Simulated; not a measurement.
Results of a calculation; reference values are marked as such.
Neutral barium, 56 electrons, occupied as [Xe] 6s2.

Level of theory: non-relativistic Kohn-Sham, exchange-only B88, spin-polarised, spherical densities, point nucleus; relativity is left out, which matters for an element this heavy (a radial shooting solver on a logarithmic mesh with Libxc functionals).

Energy parts (eV):
| part | energy |
|---|---|
| total | -214522.56 |
| kinetic | 214522.56 |
| electron-nucleus | -508176.38 |
| Hartree | 84276.18 |
| exchange | -5144.92 |

Orbitals (lengths in bohr, moments of r in powers of bohr; r(max) is where P^2 peaks; r(90%) holds 90 % of the orbital's charge):
| orbital | occ. | eigenvalue (eV) | r(max) | r(90%) | <r^2> |
|---|---|---|---|---|---|
| 1s | 2 | -35570.33 | 0.01797 | 0.0482 | 0.0009840 |
| 2s | 2 | -5469.076 | 0.09903 | 0.179 | 0.01590 |
| 2p | 6 | -5160.813 | 0.07731 | 0.160 | 0.01190 |
| 3s | 2 | -1152.582 | 0.2802 | 0.448 | 0.1071 |
| 3p | 6 | -1020.680 | 0.2668 | 0.443 | 0.1017 |
| 3d | 10 | -775.0333 | 0.2160 | 0.417 | 0.08406 |
| 4s | 2 | -224.0229 | 0.6526 | 1.01 | 0.5586 |
| 4p | 6 | -175.8923 | 0.6656 | 1.06 | 0.6029 |
| 4d | 10 | -92.2009 | 0.6932 | 1.20 | 0.7359 |
| 5s | 2 | -30.3890 | 1.535 | 2.46 | 3.286 |
| 5p | 6 | -17.9639 | 1.694 | 2.85 | 4.297 |
| 6s | 2 | -2.5612 | 4.317 | 7.49 | 29.23 |

The highest occupied level is 6s at -2.561 eV. Summed over all electrons, <r^2> = 104.7 bohr^2, which gives a Langevin (diamagnetic) susceptibility term of -82.9 x 10^-6 cm^3/mol. The electron density at the nucleus is 1.243e+05 e/bohr^3. The density falls to 0.001 e/bohr^3 at r = 5.57 bohr. Virial ratio -V/T = 2.00000.

Time and hardware: the calculation behind this took 0.23 s of wall time on one thread (processor not recorded).
